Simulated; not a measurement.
Consider the formal exchange of groups at the Si–Si bond: `F[SiH]([SiH3])Cl` + `C#CC` → `CC#C[SiH3]` + `F[SiH2]Cl`.

Gas-phase electronic energies from the program, PBE0-D4/def2-TZVP geometries. CBS: MP2 limit from def2 TZ/QZ plus the TZ coupled-cluster correction, frozen cores. This one scheme is used for every species. DFT in def2-TZVPP. B3LYP here is the variant with VWN-RPA as its local correlation; programs differ in this. HSE06 is defined as in plane-wave codes.

| level | ΔE (kcal/mol) | difference from CCSD(T)/CBS |
| --- | --- | --- |
| revPBE-D4 | -7.9 | 2.9 |
| B3LYP-D4 | -10.2 | 0.6 |
| CAM-B3LYP-D4 | -10.8 | 0.0 |
| ωB97X-V | -9.9 | 0.9 |
| ωB97M-V | -11.1 | -0.3 |
| PBE-QIDH | -11.0 | -0.2 |
| r2SCAN | -10.4 | 0.4 |
| HSE06 | -9.0 | 1.8 |
| BHLYP | -12.2 | -1.4 |
| RPA@PBE/def2-TZVPP | -11.9 | -1.1 |
| CCSD/def2-SVP | -11.4 | -0.6 |
| CCSD(T)/def2-SVP | -11.4 | -0.6 |
| CCSD(T)/def2-TZVPP | -11.4 | -0.6 |
| HF/def2-QZVPP | -14.1 | -3.3 |
| MP2/def2-QZVPP | -13.2 | -2.4 |
| CCSD/CBS(def2) | -10.9 | -0.1 |
| CCSD(T)/CBS | -10.8 | 0 |

Largest T1 diagnostic among the species: 0.012.

From BLYP to BHLYP (50 % exact exchange), in def2-TZVPP and without D4, ΔE moves by −1.7 kcal/mol. Leaving LDA and LC-ωPBE aside and taking each functional with its dispersion term where it has one, the values, not all of them listed here, spread over 4.5 kcal/mol, from B2PLYP to PBE-D4. The D4 term adds +0.8 kcal/mol with B3LYP and +0.4 kcal/mol with PBE0; it sums over pairs of atoms, weighted by their polarisabilities, and B3LYP, whose exchange is more repulsive, gets the larger term.

CCSD(T)/CBS has its own doubt, a few kJ/mol and more with outer-core shells, so smaller differences from it don't rank the levels.

Wall-clock times of runs on species here (5 to 10 atoms): LC-wPBE/def2-TZVPP single point (3 runs), 0.75 to 3 s each; PBE-D4/def2-TZVPP single point (4 runs), 0.7 to 3.5 s each; B3LYP-D4/def2-TZVPP single point (4 runs), 0.95 to 7 s each; B97M-V/def2-TZVPP single point (4 runs), 2.2 to 15 s each; PBE0-D4/def2-TZVP relaxation (4 runs), 4.9 to 30 s each; PBE0-D4/def2-TZVP vibrational analysis (4 runs), 21 s to 2.7 min each. They ran on 2 to 4 threads of AMD EPYC 7R13 or Arm Neoverse V1 (where recorded). Some hosts were shared, and the program was a development build.
